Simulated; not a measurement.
Program: an electronic-structure code.

input.yaml

```yaml
crystal:
  periodic: [false, false, false]
  atoms:
    - { symbol: Si, position_ang: [-0.5457, -0.4715, -0.6126] }
    - { symbol: Ge, position_ang: [1.0653, 0.7564, 0.461] }
    - { symbol: H, position_ang: [-1.5154, -1.0439, 0.3567] }
    - { symbol: H, position_ang: [0.0895, -1.4635, -1.4606] }
    - { symbol: H, position_ang: [-1.3691, 0.48, -1.4928] }
    - { symbol: H, position_ang: [0.4243, 1.8775, 1.3391] }
    - { symbol: H, position_ang: [1.9123, -0.203, 1.3634] }
magnetization:
  spin_polarized: true
  initial_magnetization: 1
basis:
  gaussian: { orbitals: def2-SVP }
hamiltonian:
  xc: { name: BHLYP }
neb:
  order_check: false
  images: 7
  f_tol: 0.05
  max_iterations: 8
  final_atoms:
    - { symbol: Si, position_ang: [-0.5457, -0.4715, -0.6126] }
    - { symbol: Ge, position_ang: [1.0653, 0.7564, 0.461] }
    - { symbol: H, position_ang: [-1.5154, -1.0439, 0.3567] }
    - { symbol: H, position_ang: [0.0895, -1.4635, -1.4606] }
    - { symbol: H, position_ang: [-1.3691, 0.48, -1.4928] }
    - { symbol: H, position_ang: [0.94763, 2.27186, 0.10276] }
    - { symbol: H, position_ang: [2.47401, 0.22028, 0.0364] }
  initial_path: idpp
  relax_end_points: true
```

Command:

```bash
$ dft run input.yaml --threads 2 --pin off --max-ram 3072MiB --backend cpu --events-out ev --progress --plain --runs-dir out
```

What happens when this is run?

The program refused the input.

```
Error: invalid value for `basis.gaussian`: such a run doesn't read neb.relax_end_points; remove what it names
```

Time and hardware: the BHLYP/def2-SVP path search behind this (7 atoms in its input) lasted 0.02 s of wall time on 2 threads of Intel Xeon Platinum 8581C (Emerald Rapids). The host was shared with other jobs. The program was a development build.
